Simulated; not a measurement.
Trial structure: Pb2Cl2, start arrangement: trans-bent.

```xyz
4

Pb     0.0000     0.0000    -1.4600
Pb     0.0000     0.0000     1.4600
Cl    -2.1576     0.0000    -2.7000
Cl     2.1576     0.0000     2.7000
```
Charge 0, spin multiplicity 1.

The numbers are results of PBE0-D3(BJ)/def2-TZVP with def2 ECPs, restricted, not measurements.

After 6 energy evaluations the energy has fallen by 3.13 kJ/mol and the network of the start is kept, and the end is a trans-bent chain Cl–Pb–Pb–Cl. The end point (C2h): first-order saddle, 64i cm⁻¹ (smaller imaginary values count as noise). The lowest imaginary mode moves mainly Cl4, Cl3. The symmetry of the start probably held the run here.
Followed downhill from there, the structure relaxes by a further 181.1 kJ/mol and now the atoms rearrange to a network that is three-dimensional, 5 bonds (2 Cl with 2 neighbours, 2 Pb with 3 neighbours). Newly counted as bonds: Pb1–Cl4 (4.70 → 2.70 Å), Pb2–Cl3 (4.70 → 2.70 Å). The end point (C2v): minimum.

Final geometry:
Distances (Å): Pb1–Pb2 2.961, Pb1–Cl3 2.703, Pb1–Cl4 2.703, Pb2–Cl3 2.703, Pb2–Cl4 2.703; angles (°): Pb2–Pb1–Cl3 56.8, Pb2–Pb1–Cl4 56.8, Cl3–Pb1–Cl4 80.4, Pb1–Pb2–Cl3 56.8, Pb1–Pb2–Cl4 56.8, Cl3–Pb2–Cl4 80.4, Pb1–Cl3–Pb2 66.4, Pb1–Cl4–Pb2 66.4.

Spin–orbit coupling is left out, which matters for heavy atoms. At the end point: The multiplicity was held at 1; other spin states were not compared, and one may lie lower. Bonds are judged by distance (1.2 times the sum of covalent radii, 1.32 for bridging hydrogen, 1.5 where pieces are held stiffly; atoms across a flat four-ring of two O, N, S or halogen bridges, and doubly bridged s-block atoms, are not joined).
